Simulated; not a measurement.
Reaction (atomization): `FC1(F)O[SiH2][SiH2]1` → C• + 2 F• + 4 H• + O• + 2 Si•

Gas-phase electronic energies from the program, PBE0-D4/def2-TZVP geometries. CBS: MP2 limit from def2 TZ/QZ plus the TZ coupled-cluster correction, frozen cores. This one scheme is used for every species, atoms too. Functionals use def2-TZVPP. Open shells (•) are unrestricted, without spin–orbit coupling. Spin–orbit coupling would lower the free atoms: a little for C, F, O, Si.

`FC1(F)O[SiH2][SiH2]1`:

```xyz
10

F    -2.185    0.292   -0.572
C    -1.111    0.355    0.249
F    -1.508    1.073    1.325
O    -0.784   -0.923    0.659
Si    0.823   -1.211    0.207
Si    0.559    0.952   -0.592
H     0.911   -2.359   -0.729
H     1.666   -1.480    1.397
H     1.197    2.095    0.103
H     0.431    1.206   -2.047
```

CCSD(T)/CBS gives +847.0 kcal/mol.

Task: Another level gave +851.5 kcal/mol. Which?
A. r2SCAN-D4/def2-TZVPP
B. B2PLYP/def2-TZVPP
C. HF/def2-TZVPP
D. r2SCAN/def2-TZVPP

Result: A. r2SCAN-D4 851.5, B2PLYP 832.7, r2SCAN 850.1, HF/def2-TZVPP 588.2 kcal/mol.

Largest T1 diagnostic among the species: 0.014.

In def2-TZVPP, CCSD(T) changes the Hartree–Fock value by +231.9 kcal/mol (the triples alone add +16.1 kcal/mol) and MP2 changes it by +254.4 kcal/mol; breaking electron pairs costs correlation energy, which Hartree–Fock lacks. From PBE to PBE0 (25 % exact exchange), in def2-TZVPP and without D4, ΔE moves by −22.3 kcal/mol: exact exchange takes away binding that semilocal exchange gives to molecules. The D4 term adds +9.3 kcal/mol with B3LYP and +4.8 kcal/mol with PBE0; it sums over pairs of atoms, weighted by their polarisabilities, and B3LYP, whose exchange is more repulsive, gets the larger term.

B3LYP here is the variant with VWN-RPA as its local correlation; programs differ in this.

For atomizations the MP2-based limit and the directly extrapolated one differ by several kJ/mol either way, and by 10 to 25 for some Ge, Se and Sn compounds, so smaller differences from it don't rank the levels.

Wall times of runs on species here (10 atoms): PBE0-D4/def2-TZVPP single point, 3.8 s; r2SCAN-D4/def2-TZVPP single point, 6 s; PBE0-D4/def2-TZVP relaxation, 40 s; CCSD(T)/def2-TZVPP single point, 5 min. They ran on 4 threads of Arm Neoverse V1. The hosts were shared, so the times are rough. The program was a development build.
